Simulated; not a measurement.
Reactions of CH3Cl2Ga (`[CH3][Ga]([Cl])[Cl]`).

Computed with an electronic-structure code on PBE0-D4/def2-TZVP structures; ΔE is electronic, products minus reactants. CCSD(T)/CBS adds triple-zeta CCSD(T) − MP2 to the extrapolated MP2 energy (def2 sets, frozen cores). This one scheme is used for every species. DFT in def2-TZVPP. For Ga, Se outer-core shells are correlated without core-valence functions, which leaves a few kJ/mol of doubt a bond. Scalar relativity is left out up to krypton. One conformer a species, not always the lowest.

```csv
reaction,RPA@PBE/def2-TZVPP (kJ/mol),CCSD(T)/CBS(def2) (kJ/mol)
`[CH3][Ga]([Cl])[Cl]` + silanol → `[SiH3][O][Ga]([Cl])[Cl]` + CH₄,-71,-64
`[CH3][Ga]([Cl])[Cl]` + NH₃ → `[NH2][Ga]([Cl])[Cl]` + CH₄,-43,-42
`[CH3][Ga]([Cl])[Cl]` + CH₃SH → `C[S][Ga]([Cl])[Cl]` + CH₄,-85,-89
`[CH3][Ga]([Cl])[Cl]` + `C[Si]O` → `CO[Si]C` + `[Cl][GaH][Cl]`,93,104
`[CH3][Ga]([Cl])[Cl]` + CH₃OH → `C[O][Ga]([Cl])[Cl]` + CH₄,-56,-49
`[CH3][Ga]([Cl])[Cl]` + NH₃ → `[CH3][Ga]([NH2])[Cl]` + HCl,70,73
`[CH3][Ga]([Cl])[Cl]` + acetylene → `C#[C][Ga]([Cl])[Cl]` + CH₄,-41,-33
`[CH3][Ga]([Cl])[Cl]` + `C[Se][SiH3]` → `C[SiH2][Se]C` + `[Cl][GaH][Cl]`,3,3
```

Largest T1 diagnostic: 0.014, for `CO[Si]C`.

Wall times of runs on species here (2 to 12 atoms): PBE0-D4/def2-TZVPP single point (19 runs), 0.2 to 7 s each; PBE0-D4/def2-TZVP vibrational analysis (19 runs), 1.5 s to 4 min each. They ran on 2 to 4 threads of various AMD EPYC, Arm Neoverse and Intel Xeon processors (where recorded). Some hosts were shared with other jobs. The program was a development build.
